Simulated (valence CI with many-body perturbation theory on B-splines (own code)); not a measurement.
# Rf⁹⁷⁺: key properties

Computed by valence CI with perturbative core correlation (CI+MBPT): five valence electrons over a frozen Dirac-Fock core [He], radial functions for each j: 9 s, 9 p, 8 d, 6 f, 3 g, 1 h, with the one-electron correlation potential Σ1, the two-electron term Σ2, the three-electron term Σ3, Breit, model QED; selected CI, second order for the rest, scaled by the run's own slope (own B-spline code, finite nucleus).

The last digits are not significant, and no measured levels were compared; by estimate large intervals hold to a few tenths of a per cent, small ones and those within an open d or f shell to about a per cent. Among the levels kept, up to 1800 cm⁻¹ of a level comes from second order outside the variational space, and about a tenth of that is noise between levels of different J, which matters for small intervals.

Levels are named by their leading jj configuration (3d3/2^4 stands for four electrons in 3d with j = 3/2), which in mixed levels can hold well under half, so a name can repeat and another be missing.

Rates and lifetimes use the calculated energies. Strong lines usually hold to 10 to 20 %, long lifetimes can be off by a factor of two.

**Question.** What is the ground level?

**Answer.** (2s^2 2p1/2^2 2p3/2) J=3/2, composition 50 % 2s2 2p3 2P° + 28 % 2s2 2p3 2D° + 23 % 2s2 2p3 4S°, g = 1.264.

**Question.** How well does LS coupling describe the low levels?

**Answer.** Among the lowest 20 levels the leading LS term, summed over configurations, holds 64 % on average. For single configurations the figures are 64 % in LS and 100 % in jj coupling. Terms mix most in the J = 3/2 level at 1412.5 Ry, where the leading one holds 36 %.

**Question.** Where does the other parity begin?

**Answer.** At (2s 2p1/2^2 2p3/2^2) J=5/2, 588.2 Ry.

**Question.** What are the static dipole polarisabilities of the lowest levels?

**Answer.** (2s^2 2p1/2^2 2p3/2) J=3/2 8.09e-06 (tensor 1.1e-06) bohr³, of which the core gives 3.60e-08.

**Question.** What is the ionisation energy?

**Answer.** 34614 eV; NIST lists 34600 ± 400 eV (theoretical).

Run time: the run behind this took 23 s on one thread of Arm Neoverse V1. The host was shared with other jobs, which can slow a run.
